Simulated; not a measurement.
Reactions of CH10Si3 (`[SiH3]C([SiH3])[SiH3]`).

Computed with an electronic-structure code on PBE0-D4/def2-TZVP structures; ΔE is electronic, products minus reactants. CCSD(T)/CBS adds triple-zeta CCSD(T) − MP2 to the extrapolated MP2 energy (def2 sets, frozen cores). This one scheme is used for every species, atoms too. DFT in def2-TZVPP. Open shells (•) are unrestricted, without spin–orbit coupling. Spin–orbit coupling would lower the free atoms: a little for C, Si. Elements past krypton have def2 core potentials. For I outer-core shells are correlated without core-valence functions, so the limit isn't a true one: a few kJ/mol of doubt a bond, and 10 to 20 or more in all where bonds break to atoms. One conformer a species, not always the lowest.

```json
{"reaction": "`[SiH3]C([SiH3])[SiH3]` → `C[SiH]([SiH3])[SiH3]`", "r2SCAN-D4 (kJ/mol)": "-4", "ωB97M-V (kJ/mol)": "15"}
{"reaction": "`[SiH3]C([SiH3])[SiH3]` → C• + 10 H• + 3 Si•", "r2SCAN-D4 (kJ/mol)": "4397", "ωB97M-V (kJ/mol)": "4413"}
{"reaction": "`[SiH3]C([SiH3])[SiH3]` + `BCl` → `[SiH3]C([SiH3])BCl` + SiH₄", "r2SCAN-D4 (kJ/mol)": "-30", "ωB97M-V (kJ/mol)": "-26"}
{"reaction": "`[SiH3]C([SiH3])[SiH3]` + HI → `[SiH3]C([SiH3])I` + SiH₄", "r2SCAN-D4 (kJ/mol)": "59", "ωB97M-V (kJ/mol)": "59"}
{"reaction": "`[SiH3]C([SiH3])[SiH3]` + `BO` → `BOC([SiH3])[SiH3]` + SiH₄", "r2SCAN-D4 (kJ/mol)": "129", "ωB97M-V (kJ/mol)": "129"}
```

**Question.** Give the CCSD(T)/CBS values in the same order. (Best estimate.)

**Answer.** The calculation gave: 9, 4413, -25, 48, 133 kJ/mol.

Largest T1 diagnostic: 0.014, for `BOC([SiH3])[SiH3]`.

Wall-clock times of runs on species here (2 to 14 atoms): B97M-V/def2-TZVPP single point (7 runs), 0.9 to 13 s each; r2SCAN-D4/def2-TZVPP single point (9 runs), 0.8 to 13 s each; wB97M-V/def2-TZVPP single point (9 runs), 1.2 to 29 s each; CCSD(T)/def2-TZVPP single point (9 runs), 0.8 s to 17 min each. They ran on 2 to 4 threads of various Arm Neoverse processors (where recorded). Some hosts were shared, so the times are rough. The program was a development build.
